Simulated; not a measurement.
Cs V, 51 electrons, occupied as [Kr] 4d10 5s2 5p3. Calculated with a radial shooting solver on a logarithmic mesh with Libxc functionals: non-relativistic Kohn-Sham, PBE, spin-polarised, spherical densities, point nucleus; open shells are filled with parallel spins first (spin-orbit coupling, left out, can overturn this in heavy ions); relativity is left out, which matters for an element this heavy.

X-ray form factor f0, the Fourier transform of the density (f0(0) = 51):

| sin(theta)/lambda (1/angstrom) | f0 (electrons) |
|---|---|
| 0.05 | 50.404 |
| 0.1 | 48.739 |
| 0.15 | 46.323 |
| 0.2 | 43.535 |
| 0.25 | 40.688 |
| 0.3 | 37.978 |
| 0.4 | 33.200 |
| 0.5 | 29.197 |
| 0.6 | 25.818 |
| 0.8 | 20.799 |
| 1 | 17.649 |
| 1.25 | 14.931 |
| 1.5 | 12.564 |
| 2 | 8.589 |

The run behind this took 0.19 s (wall time) on one thread (processor not recorded).
